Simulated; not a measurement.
An input meant for In3N3H12, a cluster cut from zinc blende InN (hydrogen-capped) (charge 0, singlet).

```yaml
crystal:
  periodic: [false, false, false]
  atoms:
    - {symbol: In, position_ang: [-0.534085, -0.653327, 2.176393]}
    - {symbol: In, position_ang: [2.262939, -0.770151, -0.681353]}
    - {symbol: In, position_ang: [-0.587923, 2.070123, -0.807395]}
    - {symbol: N, position_ang: [-1.840396, 0.556351, 0.459450]}
    - {symbol: N, position_ang: [0.601933, 0.474566, -1.915864]}
    - {symbol: N, position_ang: [0.559843, -1.886463, 0.601309]}
    - {symbol: H, position_ang: [-1.820794, -1.941906, 2.675443]}
    - {symbol: H, position_ang: [0.636216, 0.148314, 2.898771]}
    - {symbol: H, position_ang: [2.439382, -1.878516, -1.907298]}
    - {symbol: H, position_ang: [3.103289, 0.338291, 0.441733]}
    - {symbol: H, position_ang: [-1.612655, 2.687771, -2.000265]}
    - {symbol: H, position_ang: [0.313334, 2.949369, 0.265484]}
    - {symbol: H, position_ang: [-2.239643, 0.111733, 0.073007]}
    - {symbol: H, position_ang: [-2.313272, 1.202087, 1.234849]}
    - {symbol: H, position_ang: [0.156441, -0.016723, -2.447038]}
    - {symbol: H, position_ang: [1.302571, 0.995143, -2.349974]}
    - {symbol: H, position_ang: [-0.061647, -2.528742, 0.096925]}
    - {symbol: H, position_ang: [1.154769, -2.468920, 1.096665]}
basis:
  gaussian: {orbitals: STO-3G}
hamiltonian: {xc: {name: r2SCANh}}
relax: {f_tol: 0.001, max_steps: 1}
output: {forces: true}
```

```sh
$ dft run in.yaml --threads 4 --pin off --events-out ev --progress --plain --max-ram 4787MiB
```

Output, abridged:

```
Functional definition: r2SCANh
1544 factors; integrals over basis functions are off by at most 2.8e-5 eV
mean field evaluation 1: about -468693.8299 eV, gradient 3.4e1 eV
mean field evaluation 2: about -468691.8231 eV, gradient 4.5e1 eV
mean field evaluation 4: about -468697.9524 eV, gradient 9.7e-1 eV
mean field evaluation 8: about -468697.7713 eV, gradient 8.2e-2 eV
mean field -468697.77132356 eV, -17224.3254013809 hartree, gradient 2.9e-5 eV, S^2 0.000000; 0 other end points of the search recorded, 0 dependent functions left out
reference -468697.77133269 eV, -17224.3254017164 hartree; 90, 90 occupied and 18, 18 virtual orbitals, 1544 factors
relax step   1: F+E_penalty+E_count = -468697.77132356 eV  Δ(F+E_penalty+E_count) = +0.000e0 eV  max|allowed force component| = 3.264e1 eV/Å  Δτ_max = 0.0000 Å  (24 SCF iters, accepted)
Error: geometry relaxation did not converge after 1 steps: max|allowed force component| = 3.26e1 eV/Å (threshold 1.0e-3). Raise `relax.max_steps` over both its present limit and 1, loosen `relax.f_tol`, or start from a geometry closer to equilibrium. Where this run's directory can be resumed (`checkpoint.write`), a resume goes on for up to `relax.max_steps` more
```

In this input the relaxation is allowed too few steps for its threshold. The SCF steps converged, but the relaxation ran out of steps.

The run behind this (18 atoms in its input) lasted 7 s of wall time on 4 threads of Arm Neoverse V2. The host was shared, and the program was a development build.
